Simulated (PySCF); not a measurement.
The multiplicity was assumed; other spin states weren't computed. The geometry has D3d symmetry (within 0.05 Å) and had no frequency check at the DFT level, so a distortion to lower symmetry isn't ruled out.

Delta-SCF ions had no search for a lower state. Excitations are Tamm–Dancoff values on a coarser integration grid. The basis has no diffuse functions, so Rydberg states are missing or too high.

Al6N6 cluster started as a hexagonal prism (charge 0, multiplicity 1)

Level of theory: ωB97X-D3(BJ)/def2-SVP // PBE0-D3(BJ)/def2-SVP in PySCF.

| Quantity | Result |
|---|---|
| HOMO | -8.69 eV |
| dipole moment | 0.00 D |
| LUMO | -0.96 eV |
| HOMO–LUMO gap | 7.73 eV |
| S1 excitation (TDA) | 3.28 eV |
| S1 oscillator strength | 0.000 |
| T1 excitation (TDA) | 3.01 eV |
| S1–T1 gap (TDA) | 0.28 eV |
| vertical ionisation energy (Delta-SCF) | 8.39 eV |
| vertical electron affinity (Delta-SCF) | 1.02 eV |
| total energy | -1782.9273 Ha |
| cost | very roughly 20 core-minutes |

Bond lengths (Å): Al1–N2 1.820, Al1–N6 1.820, Al1–N7 1.927, Al1–Al8 2.463, Al1–Al12 2.463, N2–Al3 1.820, N2–Al8 1.927, Al3–N4 1.820, Al3–Al8 2.463, Al3–N9 1.927, Al3–Al10 2.463, N4–Al5 1.820, N4–Al10 1.927, Al5–N6 1.820, Al5–Al10 2.463, Al5–N11 1.927, Al5–Al12 2.463, N6–Al12 1.927, N7–Al8 1.820, N7–Al12 1.820, Al8–N9 1.820, N9–Al10 1.820, Al10–N11 1.820, N11–Al12 1.820. Angles (°): N2–Al1–N6 131.1, N2–Al1–N7 96.7, N2–Al1–Al8 50.8, N2–Al1–Al12 117.1, N6–Al1–N7 96.7, N6–Al1–Al8 117.1, N6–Al1–Al12 50.8, N7–Al1–Al8 47.1, N7–Al1–Al12 47.1, Al8–Al1–Al12 73.3, Al1–N2–Al3 107.9, Al1–N2–Al8 82.1, Al3–N2–Al8 82.1, N2–Al3–N4 131.1, N2–Al3–Al8 50.8, N2–Al3–N9 96.7, N2–Al3–Al10 117.1, N4–Al3–Al8 117.1, N4–Al3–N9 96.7, N4–Al3–Al10 50.8, Al8–Al3–N9 47.1, Al8–Al3–Al10 73.4, N9–Al3–Al10 47.1, Al3–N4–Al5 107.8, Al3–N4–Al10 82.1, Al5–N4–Al10 82.1, N4–Al5–N6 131.1, N4–Al5–Al10 50.8, N4–Al5–N11 96.7, N4–Al5–Al12 117.1, N6–Al5–Al10 117.1, N6–Al5–N11 96.7, N6–Al5–Al12 50.8, Al10–Al5–N11 47.1, Al10–Al5–Al12 73.4, N11–Al5–Al12 47.1, Al1–N6–Al5 107.9, Al1–N6–Al12 82.1, Al5–N6–Al12 82.1, Al1–N7–Al8 82.1, Al1–N7–Al12 82.1, Al8–N7–Al12 107.8, Al1–Al8–N2 47.1, Al1–Al8–Al3 73.4, Al1–Al8–N7 50.8, Al1–Al8–N9 117.1, N2–Al8–Al3 47.1, N2–Al8–N7 96.7, N2–Al8–N9 96.7, Al3–Al8–N7 117.1, Al3–Al8–N9 50.8, N7–Al8–N9 131.1, Al3–N9–Al8 82.1, Al3–N9–Al10 82.1, Al8–N9–Al10 107.9, Al3–Al10–N4 47.1, Al3–Al10–Al5 73.3, Al3–Al10–N9 50.8, Al3–Al10–N11 117.1, N4–Al10–Al5 47.1, N4–Al10–N9 96.7, N4–Al10–N11 96.7, Al5–Al10–N9 117.1, Al5–Al10–N11 50.8, N9–Al10–N11 131.1, Al5–N11–Al10 82.1, Al5–N11–Al12 82.1, Al10–N11–Al12 107.9, Al1–Al12–Al5 73.4, Al1–Al12–N6 47.1, Al1–Al12–N7 50.8, Al1–Al12–N11 117.1, Al5–Al12–N6 47.1, Al5–Al12–N7 117.1, Al5–Al12–N11 50.8, N6–Al12–N7 96.7, N6–Al12–N11 96.7, N7–Al12–N11 131.1.
